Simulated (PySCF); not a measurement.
**[Gd(HCOO)2]+ at several levels of theory**

Computed with PySCF 2.14.0 (density fitting, no spin-orbit coupling) at the geometry relaxed with BP86:

```xyz
9
[Gd(HCOO)2]+ (singlet in the valence; each metal's 4f electrons, 7 of them, lie in its core potential, out of spins and levels)
Gd    0.0000    0.0000    0.0000
O     0.7889    0.7889    1.9793
O    -0.7889   -0.7889    1.9793
C     0.0000    0.0000    2.6244
H     0.0000    0.0000    3.7397
O     0.7889   -0.7889   -1.9793
O    -0.7889    0.7889   -1.9793
C     0.0000    0.0000   -2.6244
H     0.0000    0.0000   -3.7397
```

```json
{"level": "BP86", "basis": "Gd lcecp-1-SVP with ECP53, O def2-SVP, C def2-SVP, H def2-SVP", "state": "singlet", "HOMO (eV)": "-12.39", "gap (eV)": "4.64", "charge on Gd1 (e)": "1.36", "population of f-type functions on Gd1 (polarisation alone where 4f lies in the core)": "0.07", "dipole about the centre of mass (D)": "0.00", "largest force component (eV/Å)": "0.02"}
{"level": "BP86", "basis": "Gd lcecp-1-TZVP with ECP53, O def2-TZVP, C def2-TZVP, H def2-TZVP", "state": "singlet", "HOMO (eV)": "-12.33", "gap (eV)": "4.66", "charge on Gd1 (e)": "1.62", "population of f-type functions on Gd1 (polarisation alone where 4f lies in the core)": "0.08", "dipole about the centre of mass (D)": "0.00", "largest force component (eV/Å)": "0.36"}
{"level": "PBE0", "basis": "Gd def2-SVP with ECP28, O def2-SVP, C def2-SVP, H def2-SVP", "state": "octet", "HOMO (eV)": "-13.75", "gap (eV)": "3.70", "charge on Gd1 (e)": "1.49", "population of f-type functions on Gd1 (polarisation alone where 4f lies in the core)": "6.98", "dipole about the centre of mass (D)": "0.00", "largest force component (eV/Å)": "1.26"}
```

In the lcecp rows the 4f levels are missing from HOMO and gap, and the state counts the valence alone.

HOMO and gap are taken over both spins. Charges are Mulliken's, which hang on the basis. The relaxation used the grid (50, 194), these runs (75, 302) or, all-electron (x2c bases, spin-free X2C Hamiltonian), (99, 590).

Order these levels, in the first row's basis, by the HOMO–LUMO gap they give here, smallest first.
A. wB97X
B. r2SCAN
C. TPSSh
D. revPBE

D (4.52 eV), B (5.26 eV), C (5.79 eV), A (11.45 eV).

And their other results?


| level | state | HOMO (eV) | gap (eV) | charge on Gd1 (e) | population of f-type functions on Gd1 (polarisation alone where 4f lies in the core) | dipole about the centre of mass (D) | largest force component (eV/Å) |
| --- | --- | --- | --- | --- | --- | --- | --- |
| wB97X | singlet | -16.29 | 11.45 | 1.55 | 0.07 | 0.00 | 0.87 |
| r2SCAN | singlet | -12.64 | 5.26 | 1.50 | 0.07 | 0.00 | 0.50 |
| TPSSh | singlet | -13.04 | 5.79 | 1.48 | 0.07 | 0.00 | 0.42 |
| revPBE | singlet | -12.23 | 4.52 | 1.35 | 0.07 | 0.00 | 0.12 |

In the first row's basis the gap widens with exact exchange: 4.5 to 5.3 eV for revPBE, BP86, r2SCAN (none); 5.8 eV for TPSSh (a fixed share); 11.5 eV for wB97X (rising or full at long range).

A frequency check found unstable modes (2, the lowest at -28 cm⁻¹), so the relaxed geometry is a saddle point, or these are noise. An lcecp potential fixes the number of 4f electrons, so in runs with it no electron can move into or out of that shell.

Rows with open f shells in the valence may stand above their lowest state, and their gaps can end on f levels.

Timing: 7 timed runs behind this (inputs of 9 atoms) needed 9.3 to 68 s of wall time each (median 15 s), on 2 threads of Arm Neoverse V1. The hosts were shared with other jobs, which can slow a run.
